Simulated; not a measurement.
Correlation energies from several functionals, in hartree. Species: Sr [Kr] 5s2; Cr [Ar] 3d5 4s1; Hs+ [Rn] 5f14 6d5 7s2. Method: non-relativistic Kohn-Sham, exchange-only B88, spin-polarised, spherical densities, point nucleus; computed with a radial shooting solver on a logarithmic mesh with Libxc functionals. Every spin shell is full or empty, so the densities are truly spherical. Functionals are evaluated on that one density, not self-consistently.

functional       Sr        Cr      Hs+
PW92        -3.4394   -1.9348  -11.617
VWN5        -3.4545   -1.9445  -11.662
Wigner      -1.9964   -1.1070  -5.7261
Chachiyo    -3.3907   -1.8982  -11.498
PBE         -1.8465  -0.98104  -7.0200
SCAN        -1.8548  -0.99033  -7.0906
r2SCAN      -1.8704  -0.99925  -7.0915
B95         -2.2295   -1.1519  -8.7937

Run times: 3 timed runs behind this needed 0.25 to 0.51 s of wall time each, on one thread (processor not recorded).
